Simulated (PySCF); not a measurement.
## Nuclear quadrupole coupling in `CC(=C(F)F)[SiH]1SCCS1`

Species: C5H8F2S2Si.
Z-matrix (Å and degrees, GFN2-xTB geometry), rows numbered from 1:
```
C 
C   1  1.4984
C   2  1.3167  1  121.70
F   3  1.3329  2  124.87  1   179.92
F   3  1.3308  2  126.27  1    -0.19
Si  2  1.8782  1  120.18  3   179.38
S   6  2.1452  2  109.21  1    53.84
C   7  1.8241  6   93.81  2  -138.72
C   8  1.5095  7  110.68  6    48.33
S   9  1.8300  8  111.54  7   -59.97
H   1  1.0893  2  109.59  3   121.91
H   1  1.0895  2  109.67  3  -119.59
H   1  1.0867  2  111.31  3     1.11
H   6  1.4529  2  114.79  1   179.47
H   8  1.0898  7  108.17  6   -73.95
H   8  1.0896  7  106.41  6   168.63
H   9  1.0898  8  110.98  7    60.24
H   9  1.0894  8  110.83  7  -178.10
```

Field gradients from the PBE0/pcSseg-1 density (PySCF, non-relativistic), principal values in atomic units, ordered |Vxx| ≤ |Vyy| ≤ |Vzz|:

| atom | Vxx | Vyy | Vzz |
| --- | --- | --- | --- |
| S7 | 0.2119 | 2.0784 | -2.2903 |
| S10 | 0.1700 | 2.1148 | -2.2849 |

Q: Find the asymmetry η = (Vxx − Vyy)/Vzz and the couplings χ = eQV/h (234.96 MHz × Q in barn × V in au), with Q(33S) = −0.0678 b.

A: 
```json
{"atom": "S7", "environment": "sulfur bonded to C and Si", "nucleus": "33S", "η": "0.81", "χzz (MHz)": "36.49", "χxx (MHz)": "-3.38", "χyy (MHz)": "-33.11"}
{"atom": "S10", "environment": "sulfur bonded to C and Si", "nucleus": "33S", "η": "0.85", "χzz (MHz)": "36.40", "χxx (MHz)": "-2.71", "χyy (MHz)": "-33.69"}
```

The tensor is traceless: Vxx + Vyy + Vzz = 0.

Q: What is Vzz at S7 in SI units (1 au = 9.71736 × 10²¹ V/m²)?

A: -2.2903 au = -22.256 × 10²¹ V/m².

Were the hydrogens deuterons (Q(2H) = 0.00286 b), χzz would run from 113 kHz (H14) to 210 kHz (H13).

Geometry: GFN2-xTB, one conformer, isolated molecule. GFN2-xTB bond lengths can be off by several hundredths of an ångström, more for odd bonds, and the gradients follow them. These gradients aren't converged with respect to the basis.

Timing: the PBE0/pcSseg-1 NMR shielding run behind this (18 atoms in its input) took 1.9 min of wall time on one thread of Arm Neoverse N1, with a peak memory of 1 GiB. The host was shared with other jobs.
